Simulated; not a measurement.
Results of a calculation; reference values are marked as such.
Problem. Mean orbital radii <r> (bohr) of the americium ion Am+, [Rn] 5f7 7s1, of relativity; Dirac values are averaged over j with weights 2j + 1. Spin-unpolarised spherical Kohn-Sham, BLYP, point nucleus unless stated (finite: rms radius 5.9048 fm), a radial shooting solver on a logarithmic mesh with Libxc functionals. A level marked "c x" has the speed of light scaled by that factor and shares open shells by 2j + 1; other Dirac levels either fill j = l - 1/2 first or share by 2j + 1.

| shell | non-rel. |
|---|---|
| 4p | 0.3494 |
| 4d | 0.3443 |
| 4f | 0.3286 |
| 5s | 0.7177 |
| 5p | 0.7464 |
| 5d | 0.8248 |
| 6s | 1.631 |
| 6p | 1.849 |
| 5f | 1.203 |
| 6d (empty) | 2.911 |
| 7s | 4.305 |
| 7p (empty) | 5.269 |

Give the values at the level "Dirac, c x 100".

Solution. 
shell       Dirac, c x 100  change of magnitude (%)
4p                  0.3494                    0.00
4d                  0.3443                    0.00
4f                  0.3286                    0.00
5s                  0.7177                    0.00
5p                  0.7464                    0.00
5d                  0.8248                    0.00
6s                   1.631                    0.00
6p                   1.849                    0.00
5f                   1.203                    0.00
6d (empty)           2.911                    0.00
7s                   4.305                    0.00
7p (empty)           5.269                    0.00

Time and hardware: of two timed runs behind this, the shorter took 0.14 s of wall time and the longer 0.21 s, on one thread (processor not recorded).
